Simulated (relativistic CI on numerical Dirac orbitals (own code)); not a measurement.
**Sensitivity of the levels of Fl74+ to α and to the nuclear radius**

Computed by Dirac-Coulomb-Breit CI, orbitals from a KLI potential per configuration, derivatives by finite differences, unscaled Slater integrals, QED left out (own radial code, finite nucleus).

CI space (outside the closed core [Ar] 3d10 4s2): 4p⁶4d⁴, 4p⁶4d³4f, 4p⁶4d²4f², 4p⁵4d⁵, 4p⁶4d²5s². Levels of other configurations are missing.

With x = (α/α₀)² − 1 an excitation energy changes as ω = ω₀ + qx; K = 2q/ω₀ is the relative enhancement. Terms are leading LS components, so labels can repeat. The field-shift factor is F = δν/δ⟨r²⟩ for the transition from the lowest level.

Lowest level 4p⁶4d⁴ ³P0.

| Level | ω₀ (cm⁻¹) | q (cm⁻¹) | F (GHz/fm²) |
| --- | --- | --- | --- |
| 4p⁶4d⁴ ⁵D1 | 1336532 | 1.467e+06 | 489 |
| 4p⁶4d⁴ ¹G4 | 1412658 | 1.46e+06 | 494 |
| 4p⁶4d⁴ ¹D2 | 1437547 | 1.468e+06 | 498 |
| 4p⁶4d⁴ ³F3 | 1454465 | 1.467e+06 | 499 |
| 4p⁶4d⁴ ⁵D2 | 2720275 | 2.931e+06 | 981 |
| 4p⁶4d⁴ ⁵D0 | 2726205 | 2.935e+06 | 982 |
| 4p⁶4d⁴ ³H4 | 2748310 | 2.93e+06 | 983 |
| 4p⁶4d⁴ ⁵D3 | 2758815 | 2.934e+06 | 985 |
| 4p⁶4d⁴ ³H5 | 2780968 | 2.924e+06 | 985 |
| 4p⁶4d⁴ ¹I6 | 2802016 | 2.92e+06 | 985 |
| 4p⁶4d⁴ ³D1 | 2814793 | 2.936e+06 | 990 |
| 4p⁶4d⁴ ³F3 | 2824991 | 2.927e+06 | 989 |
| 4p⁶4d⁴ ³G4 | 2837546 | 2.928e+06 | 990 |

At this charge energies of transitions that change n are usually good to better than 1 %, and those within a shell (Δn = 0) to a few per cent.

**Question.** Which transition from the lowest level has the largest |K|?

**Answer.** 4p⁶4d⁴ ⁵D1 at 1336532 cm⁻¹, K = 2.19.
